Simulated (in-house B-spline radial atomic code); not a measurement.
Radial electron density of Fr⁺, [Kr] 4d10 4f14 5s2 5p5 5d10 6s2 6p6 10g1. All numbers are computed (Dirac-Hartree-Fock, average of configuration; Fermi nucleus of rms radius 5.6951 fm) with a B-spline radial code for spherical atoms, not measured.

Columns: r (bohr), 4πr²n(r) (electrons per bohr), bar.

```
0.000415    4.756 #
0.000557    7.383 ##
0.000749    11.36 ###
 0.00101     17.3 #####
 0.00135     25.6 #######
 0.00182    37.48 ##########
 0.00244    52.98 ##############
 0.00328    72.34 ###################
  0.0044    93.83 #########################
 0.00592    114.3 ##############################
 0.00795    128.1 ##################################
  0.0107    130.5 ###################################
  0.0144    122.4 ################################
  0.0193    115.3 ###############################
  0.0259      125 #################################
  0.0348    151.7 ########################################
  0.0468    165.9 ############################################
  0.0628      147 #######################################
  0.0844    133.1 ###################################
   0.113    154.4 #########################################
   0.152    145.5 #######################################
   0.205     98.5 ##########################
   0.275    103.9 ############################
   0.369    102.9 ###########################
   0.496    55.74 ###############
   0.667    33.32 #########
   0.896    25.26 #######
     1.2    13.56 ####
    1.62    7.886 ##
    2.17    4.614 #
    2.92    1.503 
    3.92   0.2176 
    5.27  0.01275 
    7.08 0.005625 
    9.51 0.004544 
    12.8 0.0005598 
    17.2 0.006304 
    23.1 0.003784 
      31 0.0002276 
    41.6 0.006239 
    55.9  0.01493 
    75.2  0.02172 
     101 0.006424 
     136 9.759e-06 
     182 8.498e-11 
     245 4.419e-16
```

On this grid the curve has 6 maxima, near 0.0107, 0.0468, 0.113, 0.275, 17.2, 75.2 bohr.

The 10g9/2 radial function P(r) = rR(r), positive near the nucleus, with its small component Q(r) (sign convention: Q ≈ (P' + κP/r)/2c):

```
r (bohr)          P           Q
   0.896  0.0002131  -2.132e-06
    1.62   0.001112  -4.864e-06
    2.92   0.007531  -1.574e-05
    5.27    0.04394  -8.022e-05
    9.51     0.0674  -0.0001907
    17.2   -0.07939   0.0001195
      31    0.01507   -0.000101
    55.9     0.1222  -5.424e-05
     101   -0.08014   3.398e-05
```

The run behind this needed 8.5 s of wall time on one thread (processor not recorded).
